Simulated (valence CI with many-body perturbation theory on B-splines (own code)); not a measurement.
## Hs LIX: E2, M1 decay

Computed by valence CI with perturbative core correlation (CI+MBPT): four valence electrons over a frozen Dirac-Fock core [Kr] 4d10, a basis of 8 s, 8 p, 9 d, 9 f, 6 g, 3 h, 2 i functions for each j, with the one-electron correlation potential Σ1 (screened to all orders), the two-electron term Σ2, the three-electron term Σ3, Breit, model QED; selected single and double excitations, second order for the rest (own B-spline code, finite nucleus).

No measured spectrum was set against this ion. As an estimate, large intervals hold to a few tenths of a per cent, small ones and those within an open d or f shell to about a per cent. Core correlation moves these levels by up to 15000 cm⁻¹, and in measured spectra 5 to 20 % of such shifts remained as error; rates that hang on mixing are uncertain with them. Only levels of the ground parity were solved; by the run's estimate the other parity begins above the list, which can be wrong where configurations are misplaced. The start configuration was taken from a lighter ion of the sequence.

Lines 51 to 100 of 120 in falling wavelength, among levels below 869720 cm⁻¹, chosen from the decays that carry over 1 % of a level's rate. Wavelengths and rates use the calculated energies. Electric multipoles are in the length gauge, E1 and E2 with the static RPA response of the core. S is in atomic units (e²a₀⁴ for E2 and M2, e²a₀⁶ for E3), for M1 in squared Bohr magnetons. Weak lines are less certain than strong ones. Lines between different terms over intervals too small for the method are left out, as are lines whose strength nearly cancels.

Levels are named by their leading jj configuration (3d3/2^4 stands for four electrons in 3d with j = 3/2), which in mixed levels can hold well under half, so a name can repeat and another be missing. Letters in brackets count levels of one name in rising energy.

| λ vac (Å) | Upper | Lower | Type | A (s⁻¹) | S (a.u.) |
| --- | --- | --- | --- | --- | --- |
| 394.2 | (4f5/2^2 4f7/2^2) J=7 [a] | (4f5/2^3 4f7/2) J=7 | M1 | 2.03e+05 | 6.90e+00 |
| 388.7 | (4f5/2^2 4f7/2^2) J=3 [a] | (4f5/2^3 4f7/2) J=2 [b] | M1 | 4.01e+04 | 6.11e-01 |
| 387.4 | (4f5/2^3 4f7/2) J=3 [a] | (4f5/2^4) J=2 | M1 | 1.49e+04 | 2.25e-01 |
| 383.8 | (4f5/2^2 4f7/2^2) J=7 [a] | (4f5/2^3 4f7/2) J=6 [a] | M1 | 3.14e+05 | 9.87e+00 |
| 383.1 | (4f5/2^2 4f7/2^2) J=8 [a] | (4f5/2^3 4f7/2) J=8 | M1 | 3.21e+05 | 1.14e+01 |
| 383.0 | (4f5/2^2 4f7/2^2) J=4 [b] | (4f5/2^3 4f7/2) J=5 [b] | M1 | 3.49e+04 | 6.54e-01 |
| 381.3 | (4f5/2^3 4f7/2) J=2 [a] | (4f5/2^4) J=2 | M1 | 2.38e+05 | 2.44e+00 |
| 376.4 | (4f5/2^2 4f7/2^2) J=8 [a] | (4f5/2^3 4f7/2) J=7 | M1 | 1.50e+05 | 5.04e+00 |
| 373.5 | (4f5/2^2 4f7/2^2) J=2 [a] | (4f5/2^3 4f7/2) J=3 [b] | M1 | 1.70e+05 | 1.64e+00 |
| 372.5 | (4f5/2^2 4f7/2^2) J=1 [a] | (4f5/2^3 4f7/2) J=2 [b] | M1 | 2.61e+05 | 1.50e+00 |
| 370.3 | (4f5/2^3 4f7/2) J=3 [b] | (4f5/2^4) J=2 | M1 | 5.26e+05 | 6.93e+00 |
| 369.9 | (4f5/2^2 4f7/2^2) J=4 [a] | (4f5/2^3 4f7/2) J=3 [a] | M1 | 2.22e+05 | 3.75e+00 |
| 368.8 | (4f5/2^2 4f7/2^2) J=2 [b] | (4f5/2^3 4f7/2) J=2 [b] | M1 | 4.08e+05 | 3.79e+00 |
| 368.2 | (4f5/2^2 4f7/2^2) J=6 [b] | (4f5/2^3 4f7/2) J=5 [b] | M1 | 1.28e+05 | 3.09e+00 |
| 367.9 | (4f5/2^2 4f7/2^2) J=3 [a] | (4f5/2^3 4f7/2) J=3 [b] | M1 | 2.74e+04 | 3.54e-01 |
| 367.8 | (4f5/2^2 4f7/2^2) J=5 [b] | (4f5/2^3 4f7/2) J=5 [b] | M1 | 2.01e+05 | 4.07e+00 |
| 361.1 | (4f5/2^2 4f7/2^2) J=4 [c] | (4f5/2^3 4f7/2) J=5 [b] | M1 | 1.36e+04 | 2.14e-01 |
| 357.6 | (4f5/2^2 4f7/2^2) J=3 [a] | (4f5/2^3 4f7/2) J=2 [a] | M1 | 4.21e+05 | 4.99e+00 |
| 357.6 | (4f5/2^2 4f7/2^2) J=2 [a] | (4f5/2^3 4f7/2) J=3 [a] | M1 | 1.46e+05 | 1.24e+00 |
| 355.0 | (4f5/2^2 4f7/2^2) J=5 [a] | (4f5/2^3 4f7/2) J=6 [a] | M1 | 2.63e+04 | 4.80e-01 |
| 353.7 | (4f5/2^2 4f7/2^2) J=6 [a] | (4f5/2^3 4f7/2) J=5 [a] | M1 | 9.01e+05 | 1.92e+01 |
| 352.4 | (4f5/2^2 4f7/2^2) J=3 [a] | (4f5/2^3 4f7/2) J=3 [a] | M1 | 2.19e+05 | 2.49e+00 |
| 352.0 | (4f5/2^3 4f7/2) J=4 [a] | (4f5/2^4) J=4 | M1 | 4.22e+05 | 6.15e+00 |
| 351.4 | (4f5/2^3 4f7/2) J=2 [b] | (4f5/2^4) J=2 | M1 | 8.48e+04 | 6.82e-01 |
| 350.0 | (4f5/2^2 4f7/2^2) J=2 [b] | (4f5/2^3 4f7/2) J=3 [b] | M1 | 6.02e+04 | 4.79e-01 |
| 340.7 | (4f5/2^2 4f7/2^2) J=2 [b] | (4f5/2^3 4f7/2) J=2 [a] | M1 | 1.92e+05 | 1.41e+00 |
| 339.3 | (4f5/2^2 4f7/2^2) J=2 [c] | (4f5/2^3 4f7/2) J=2 [b] | M1 | 5.06e+04 | 3.66e-01 |
| 339.1 | (4f5/2^2 4f7/2^2) J=2 [a] | (4f5/2^3 4f7/2) J=1 [a] | M1 | 4.75e+05 | 3.43e+00 |
| 337.0 | (4f5/2^2 4f7/2^2) J=9 | (4f5/2^3 4f7/2) J=8 | M1 | 3.37e+05 | 9.09e+00 |
| 336.8 | (4f5/2^2 4f7/2^2) J=4 [b] | (4f5/2^3 4f7/2) J=3 [b] | M1 | 2.06e+05 | 2.63e+00 |
| 333.0 | (4f5/2^2 4f7/2^2) J=4 [a] | (4f5/2^3 4f7/2) J=4 [a] | M1 | 5.75e+05 | 7.08e+00 |
| 331.0 | (4f5/2^2 4f7/2^2) J=5 [a] | (4f5/2^3 4f7/2) J=4 [a] | M1 | 4.68e+05 | 6.92e+00 |
| 330.4 | (4f5/2^2 4f7/2^2) J=8 [b] | (4f5/2^3 4f7/2) J=8 | M1 | 2.15e+03 | 4.88e-02 |
| 328.9 | (4f5/2^2 4f7/2^2) J=3 [b] | (4f5/2^3 4f7/2) J=2 [b] | M1 | 7.36e+04 | 6.80e-01 |
| 328.4 | (4f5/2^3 4f7/2) J=6 [a] | (4f5/2^4) J=4 | E2 | 2.56e+01 | 1.13e-03 |
| 325.4 | (4f5/2^2 4f7/2^2) J=8 [b] | (4f5/2^3 4f7/2) J=7 | M1 | 1.61e+05 | 3.49e+00 |
| 323.8 | (4f5/2^2 4f7/2^2) J=4 [b] | (4f5/2^3 4f7/2) J=3 [a] | M1 | 1.18e+05 | 1.33e+00 |
| 323.4 | (4f5/2^2 4f7/2^2) J=2 [c] | (4f5/2^3 4f7/2) J=3 [b] | M1 | 1.42e+05 | 8.92e-01 |
| 322.4 | (4f5/2^2 4f7/2^2) J=1 [a] | (4f5/2^3 4f7/2) J=1 [a] | M1 | 2.66e+05 | 9.92e-01 |
| 319.8 | (4f5/2^2 4f7/2^2) J=4 [c] | (4f5/2^3 4f7/2) J=3 [b] | M1 | 5.60e+05 | 6.11e+00 |
| 318.7 | (4f5/2^2 4f7/2^2) J=3 [a] | (4f5/2^3 4f7/2) J=4 [a] | M1 | 3.10e+04 | 2.61e-01 |
| 318.4 | (4f5/2^3 4f7/2) J=3 [a] | (4f5/2^4) J=4 | M1 | 1.58e+05 | 1.32e+00 |
| 315.4 | (4f5/2^2 4f7/2^2) J=2 [c] | (4f5/2^3 4f7/2) J=2 [a] | M1 | 2.21e+05 | 1.29e+00 |
| 313.9 | (4f5/2^2 4f7/2^2) J=3 [b] | (4f5/2^3 4f7/2) J=3 [b] | M1 | 6.17e+04 | 4.95e-01 |
| 311.4 | (4f5/2^2 4f7/2^2) J=2 [c] | (4f5/2^3 4f7/2) J=3 [a] | M1 | 2.20e+05 | 1.23e+00 |
| 310.5 | (4f5/2^2 4f7/2^2) J=6 [b] | (4f5/2^3 4f7/2) J=7 | M1 | 9.63e+03 | 1.39e-01 |
| 308.0 | (4f5/2^2 4f7/2^2) J=4 [c] | (4f5/2^3 4f7/2) J=3 [a] | M1 | 4.57e+04 | 4.45e-01 |
| 306.7 | (4f5/2^3 4f7/2) J=3 [b] | (4f5/2^4) J=4 | M1 | 2.56e+04 | 1.92e-01 |
| 306.4 | (4f5/2^2 4f7/2^2) J=3 [b] | (4f5/2^3 4f7/2) J=2 [a] | M1 | 7.53e+04 | 5.62e-01 |
| 304.0 | (4f5/2^2 4f7/2^2) J=6 [b] | (4f5/2^3 4f7/2) J=6 [a] | M1 | 1.35e+05 | 1.83e+00 |

Timing: the run behind this took 4.2 min on one thread of Arm Neoverse V1. The host was shared, so the time is rough.
